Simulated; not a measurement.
The numbers below are computed, except where a source is named.
Species: Ds. Configuration: [Rn] 5f14 6d9 7s0.5 7d0.5 (fractional occupations, a model configuration).

Level of theory: scalar-relativistic Kohn-Sham, MS2 meta-GGA, spin-polarised, spherical densities, finite nucleus; open shells are filled with parallel spins first (spin-orbit coupling, left out, can overturn this in heavy ions); meta-GGA in the generalised Kohn-Sham scheme; Fermi nuclear charge, rms radius 6.05 fm (estimated from 0.836 A^(1/3) + 0.57 fm) (a radial shooting solver on a logarithmic mesh with Libxc functionals).

Energy parts (hartree):
part                        energy
total                  -44673.7797
kinetic                 58212.3914
electron-nucleus      -118240.4762
Hartree                 16010.4559
exchange-correlation     -656.1508

Orbitals (lengths in bohr, moments of r in powers of bohr; <r^-3> diverges for s and p1/2; r(90%) holds 90 % of the orbital's charge):
[
 {"orbital": "1s up", "occ.": "1", "eigenvalue (hartree)": "-6725.664", "<r^-3>": "-", "r(90%)": "0.0193", "<r>": "0.01015"},
 {"orbital": "1s down", "occ.": "1", "eigenvalue (hartree)": "-6725.664", "<r^-3>": "-", "r(90%)": "0.0193", "<r>": "0.01015"},
 {"orbital": "2s up", "occ.": "1", "eigenvalue (hartree)": "-1357.431", "<r^-3>": "-", "r(90%)": "0.0674", "<r>": "0.04260"},
 {"orbital": "2s down", "occ.": "1", "eigenvalue (hartree)": "-1357.430", "<r^-3>": "-", "r(90%)": "0.0674", "<r>": "0.04260"},
 {"orbital": "2p up", "occ.": "3", "eigenvalue (hartree)": "-1032.880", "<r^-3>": "106400", "r(90%)": "0.0700", "<r>": "0.04255"},
 {"orbital": "2p down", "occ.": "3", "eigenvalue (hartree)": "-1032.879", "<r^-3>": "106400", "r(90%)": "0.0700", "<r>": "0.04255"},
 {"orbital": "3s up", "occ.": "1", "eigenvalue (hartree)": "-361.9829", "<r^-3>": "-", "r(90%)": "0.164", "<r>": "0.1110"},
 {"orbital": "3s down", "occ.": "1", "eigenvalue (hartree)": "-361.9827", "<r^-3>": "-", "r(90%)": "0.164", "<r>": "0.1110"},
 {"orbital": "3p up", "occ.": "3", "eigenvalue (hartree)": "-275.0872", "<r^-3>": "27770", "r(90%)": "0.180", "<r>": "0.1201"},
 {"orbital": "3p down", "occ.": "3", "eigenvalue (hartree)": "-275.0869", "<r^-3>": "27770", "r(90%)": "0.180", "<r>": "0.1201"},
 {"orbital": "3d up", "occ.": "5", "eigenvalue (hartree)": "-220.2050", "<r^-3>": "2503", "r(90%)": "0.171", "<r>": "0.1108"},
 {"orbital": "3d down", "occ.": "5", "eigenvalue (hartree)": "-220.2042", "<r^-3>": "2503", "r(90%)": "0.171", "<r>": "0.1108"},
 {"orbital": "4s up", "occ.": "1", "eigenvalue (hartree)": "-102.2974", "<r^-3>": "-", "r(90%)": "0.339", "<r>": "0.2370"},
 {"orbital": "4s down", "occ.": "1", "eigenvalue (hartree)": "-102.2964", "<r^-3>": "-", "r(90%)": "0.339", "<r>": "0.2370"},
 {"orbital": "4p up", "occ.": "3", "eigenvalue (hartree)": "-74.14869", "<r^-3>": "7993", "r(90%)": "0.381", "<r>": "0.2645"},
 {"orbital": "4p down", "occ.": "3", "eigenvalue (hartree)": "-74.14786", "<r^-3>": "7993", "r(90%)": "0.381", "<r>": "0.2645"},
 {"orbital": "4d up", "occ.": "5", "eigenvalue (hartree)": "-53.20604", "<r^-3>": "678.1", "r(90%)": "0.402", "<r>": "0.2732"},
 {"orbital": "4d down", "occ.": "5", "eigenvalue (hartree)": "-53.20490", "<r^-3>": "678.1", "r(90%)": "0.402", "<r>": "0.2732"},
 {"orbital": "4f up", "occ.": "7", "eigenvalue (hartree)": "-33.49855", "<r^-3>": "158.8", "r(90%)": "0.396", "<r>": "0.2601"},
 {"orbital": "4f down", "occ.": "7", "eigenvalue (hartree)": "-33.49733", "<r^-3>": "158.8", "r(90%)": "0.396", "<r>": "0.2601"},
 {"orbital": "5s up", "occ.": "1", "eigenvalue (hartree)": "-25.87225", "<r^-3>": "-", "r(90%)": "0.661", "<r>": "0.4704"},
 {"orbital": "5s down", "occ.": "1", "eigenvalue (hartree)": "-25.86956", "<r^-3>": "-", "r(90%)": "0.661", "<r>": "0.4704"},
 {"orbital": "5p up", "occ.": "3", "eigenvalue (hartree)": "-16.61208", "<r^-3>": "2229", "r(90%)": "0.766", "<r>": "0.5418"},
 {"orbital": "5p down", "occ.": "3", "eigenvalue (hartree)": "-16.60986", "<r^-3>": "2228", "r(90%)": "0.766", "<r>": "0.5418"},
 {"orbital": "5d up", "occ.": "5", "eigenvalue (hartree)": "-9.06945", "<r^-3>": "166.1", "r(90%)": "0.884", "<r>": "0.6134"},
 {"orbital": "5d down", "occ.": "5", "eigenvalue (hartree)": "-9.06712", "<r^-3>": "166.1", "r(90%)": "0.884", "<r>": "0.6133"},
 {"orbital": "6s up", "occ.": "1", "eigenvalue (hartree)": "-4.44138", "<r^-3>": "-", "r(90%)": "1.38", "<r>": "0.9771"},
 {"orbital": "6s down", "occ.": "1", "eigenvalue (hartree)": "-4.43167", "<r^-3>": "-", "r(90%)": "1.38", "<r>": "0.9761"},
 {"orbital": "5f up", "occ.": "7", "eigenvalue (hartree)": "-2.16235", "<r^-3>": "27.19", "r(90%)": "1.14", "<r>": "0.7524"},
 {"orbital": "5f down", "occ.": "7", "eigenvalue (hartree)": "-2.15779", "<r^-3>": "27.23", "r(90%)": "1.14", "<r>": "0.7516"},
 {"orbital": "6p up", "occ.": "3", "eigenvalue (hartree)": "-2.05857", "<r^-3>": "410.6", "r(90%)": "1.76", "<r>": "1.232"},
 {"orbital": "6p down", "occ.": "3", "eigenvalue (hartree)": "-2.04093", "<r^-3>": "413.2", "r(90%)": "1.76", "<r>": "1.230"},
 {"orbital": "7s up", "occ.": "0.5", "eigenvalue (hartree)": "-0.40646", "<r^-3>": "-", "r(90%)": "3.75", "<r>": "2.570"},
 {"orbital": "7s down", "occ.": "0", "eigenvalue (hartree)": "-0.37786", "<r^-3>": "-", "r(90%)": "3.80", "<r>": "2.588"},
 {"orbital": "6d up", "occ.": "5", "eigenvalue (hartree)": "-0.33429", "<r^-3>": "15.09", "r(90%)": "2.93", "<r>": "1.900"},
 {"orbital": "6d down", "occ.": "4", "eigenvalue (hartree)": "-0.30710", "<r^-3>": "15.24", "r(90%)": "2.93", "<r>": "1.900"},
 {"orbital": "7d up", "occ.": "0.5", "eigenvalue (hartree)": "-0.01684", "<r^-3>": "0.02808", "r(90%)": "22.0", "<r>": "15.42"}
]

The highest occupied level is 7d up at -0.458 eV. The configuration is held as typed, so some empty levels lie below it. Spin moment in Bohr magnetons: 2. The density falls to 0.001 e/bohr^3 at r = 4.24 bohr. The spin density at the nucleus is 628.7 e/bohr^3 (1s 2.0, 2s -2.0, 3s 1.6, 4s 3.8, 5s 1.6, 6s -33.7, 7s 655.4). Summed over all electrons, <r^2> = 204.8 bohr^2, which gives a Langevin (diamagnetic) susceptibility term of -162 x 10^-6 cm^3/mol. The electron density at the nucleus is 3.36e+07 e/bohr^3 (large components only).

Cost: the calculation behind this took 0.71 s (wall time) on one thread (processor not recorded).
